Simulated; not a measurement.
Consider the substitution at a C–C bond: `C#CC[SiH2]F` + CH₃OH → `C#COC` + `C[SiH2]F`.

Isolated molecules relaxed with PBE0-D4/def2-TZVP; ΔE leaves out vibrations. CCSD(T)/CBS is the MP2 limit (def2-TZVPP, def2-QZVPP) plus CCSD(T) − MP2 in def2-TZVPP, frozen cores. This one scheme is used for every species. Functionals use def2-TZVPP. One conformer a species, not always the lowest.

CCSD(T)/CBS gives +14.5 kcal/mol.

Another level gave +13.2 kcal/mol. Which?
A. PBE-QIDH/def2-TZVPP
B. PBE-D4/def2-TZVPP
C. MP2/def2-TZVPP
D. LDA (SPW92)/def2-TZVPP

A. PBE-QIDH 13.2, PBE-D4 11.3, MP2/def2-TZVPP 14.7, LDA (SPW92) 10.1 kcal/mol.

Largest T1 diagnostic among the species: 0.012.

From PBE to PBE0 (25 % exact exchange), in def2-TZVPP and without D4, ΔE moves by +0.9 kcal/mol. At CCSD(T), def2-SVP lies −3.5 kcal/mol from the extrapolated value and def2-TZVPP −0.9 kcal/mol. Leaving LDA and LC-ωPBE aside and taking each functional with its dispersion term where it has one, the values, not all of them listed here, spread over 2.2 kcal/mol, from BLYP-D4 to PBE-QIDH. LDA lies −0.8 kcal/mol from PBE without D4.

CCSD(T)/CBS has its own doubt, a few kJ/mol and more with outer-core shells, so smaller differences from it don't rank the levels.

Wall-clock times of runs on species here (6 to 10 atoms): BLYP-D4/def2-TZVPP single point (4 runs), 1.2 to 2.6 s each on 2 to 4 threads; CCSD(T)/def2-QZVPP single point (2 runs), 71 to 87 s each on 2 threads, plus one NVIDIA H100 GPU for one of the runs. The processor was AMD EPYC 7R13 (where recorded). Some hosts and some GPUs were shared, and the program was a development build.
